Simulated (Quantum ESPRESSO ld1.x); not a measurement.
All-electron atom: Lr64+ in [Kr] 4d3.

Calculated with ld1.x of Quantum ESPRESSO 7.5: scalar-relativistic Kohn-Sham, LDA (Slater exchange, Perdew-Wang correlation), spin-polarised, spherical densities, point nucleus; open shells are filled with parallel spins first.

Energy parts (hartree):
part                      energy
total                 -34079.399
kinetic                43517.209
electron-nucleus      -83000.520
Hartree                 5806.552
exchange-correlation    -402.640

Orbitals (lengths in bohr, moments of r in powers of bohr; <r^-3> diverges for s and p1/2):
| orbital | occ. | eigenvalue (hartree) | <r^-3> | <r> |
|---|---|---|---|---|
| 1s up | 1 | -5810.84 | - | 0.01138 |
| 1s down | 1 | -5810.83 | - | 0.01138 |
| 2s up | 1 | -1251.37 | - | 0.04775 |
| 2s down | 1 | -1251.18 | - | 0.04775 |
| 2p up | 3 | -1017.76 | 78320 | 0.04630 |
| 2p down | 3 | -1017.59 | 78330 | 0.04630 |
| 3s up | 1 | -427.160 | - | 0.1226 |
| 3s down | 1 | -427.023 | - | 0.1226 |
| 3p up | 3 | -363.328 | 20540 | 0.1291 |
| 3p down | 3 | -363.179 | 20550 | 0.1291 |
| 3d up | 5 | -319.652 | 2031 | 0.1178 |
| 3d down | 5 | -319.464 | 2031 | 0.1177 |
| 4s up | 1 | -200.858 | - | 0.2461 |
| 4s down | 1 | -200.385 | - | 0.2461 |
| 4p up | 3 | -177.594 | 7168 | 0.2630 |
| 4p down | 3 | -177.128 | 7161 | 0.2630 |
| 4d up | 3 | -160.243 | 705.4 | 0.2611 |
| 4d down | 0 | -159.774 | 705.2 | 0.2612 |

The highest occupied level is 4d up at -4360.4 eV. Spin moment in Bohr magnetons: 3. The density falls to 0.001 e/bohr^3 at r = 0.73 bohr. Summed over all electrons, <r^2> = 1.174 bohr^2, which gives a Langevin (diamagnetic) susceptibility term of -0.93 x 10^-6 cm^3/mol. For comparison, the ionisation energy in NIST's Atomic Spectra Database is 4448 eV (theoretical). In exact Kohn-Sham theory the highest level is minus the ionisation energy, but local and semilocal functionals leave it too shallow, through self-interaction and a potential that decays too fast; potentials with the right tail come closer.

Beside tabulated values, note that scalar-relativistic runs lack spin-orbit coupling.

The run behind this took 1.9 s on one thread (processor not recorded).
